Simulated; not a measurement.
The numbers below are computed, except where a source is named.
Sc6+, 15 electrons, occupied as [Ne] 3s2 3p3 (the NIST ground configuration). Code: a radial shooting solver on a logarithmic mesh with Libxc functionals. Model: non-relativistic Kohn-Sham, PBE, spin-polarised, spherical densities, point nucleus; open shells are filled with parallel spins first.

X-ray form factor f0, the Fourier transform of the density (f0(0) = 15):

sin(theta)/lambda (1/angstrom)  f0 (electrons)
0.05                                    14.875
0.1                                     14.514
0.15                                    13.952
0.2                                     13.242
0.25                                    12.443
0.3                                     11.613
0.4                                     10.042
0.5                                      8.755
0.6                                      7.783
0.8                                      6.459
1                                        5.439
1.25                                     4.275
1.5                                      3.292
2                                        2.059

Run time: the calculation behind this took 0.13 s of wall time on one thread (processor not recorded).
